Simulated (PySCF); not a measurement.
Mapped SMILES: `[N:1]#[C:2][c:3]1[cH:4][cH:5][c:6]([CH:7]=[O:8])[cH:9][cH:10]1` (H(Xn): hydrogen on atom n).

Method: structure optimised with GFN2-xTB, GIAO PBE0/pcSseg-1 shieldings, in PySCF 2.14.0 with density-fitted response routines (equivalent nuclei averaged, no solvent model, no relativistic terms, one computed conformer).

Shifts are taken against calculated references (same method and geometry level): ¹³C (σ = 186.93 ppm) against TMS.

Do the ¹³C shifts follow the atomic charges (in e)? Tabulate both.

Results:


```json
{"atoms": "C7", "hybridisation": "sp2", "δ (ppm)": "195.3", "σ para (ppm)": "-250", "Hirshfeld": "+0.12", "IAO": "+0.25", "Mulliken": "+0.39", "ESP-fitted": "+0.39"}
{"atoms": "C6", "hybridisation": "sp2", "δ (ppm)": "142.2", "σ para (ppm)": "-218", "Hirshfeld": "-0.01", "IAO": "-0.05", "Mulliken": "-0.37", "ESP-fitted": "+0.07"}
{"atoms": "C4/C10", "hybridisation": "sp2", "δ (ppm)": "140.3", "σ para (ppm)": "-203", "Hirshfeld": "-0.02", "IAO": "-0.13", "Mulliken": "+0.05", "ESP-fitted": "-0.11"}
{"atoms": "C5/C9", "hybridisation": "sp2", "δ (ppm)": "136.9", "σ para (ppm)": "-201", "Hirshfeld": "-0.03", "IAO": "-0.12", "Mulliken": "+0.03", "ESP-fitted": "-0.20"}
{"atoms": "C2", "hybridisation": "sp", "δ (ppm)": "123.8", "σ para (ppm)": "-194", "Hirshfeld": "+0.08", "IAO": "+0.14", "Mulliken": "+0.16", "ESP-fitted": "+0.38"}
{"atoms": "C3", "hybridisation": "sp2", "δ (ppm)": "123.1", "σ para (ppm)": "-195", "Hirshfeld": "+0.02", "IAO": "-0.03", "Mulliken": "-0.24", "ESP-fitted": "-0.05"}
```

Correlation coefficients of δ with charge over these carbons: Hirshfeld +0.56, IAO +0.60, Mulliken +0.61, ESP-fitted +0.45; with the paramagnetic shielding -0.97. Among the 5 sp2 carbons alone: Hirshfeld +0.85, IAO +0.89, Mulliken +0.79, ESP-fitted +0.88. With so few points, grouped by hybridisation, these coefficients are fragile. Charge is one influence among several: hybridisation and low-lying excitations act through the paramagnetic term.

Shifts are as computed. Against solution values, carbons near 30 ppm lie about +3 ppm off and those near 130 ppm about +5 ppm. Of 1313 compounds with measured shifts, 239 miss one by over three times the rms of a fit or turn the order of signals round; such compounds aren't used in these exercises.

Run time: the PBE0/pcSseg-1 NMR shielding run behind this (15 atoms in its input) took 51 s on one thread of Arm Neoverse N1, with a peak memory of 0.84 GiB. The host was shared with other jobs.
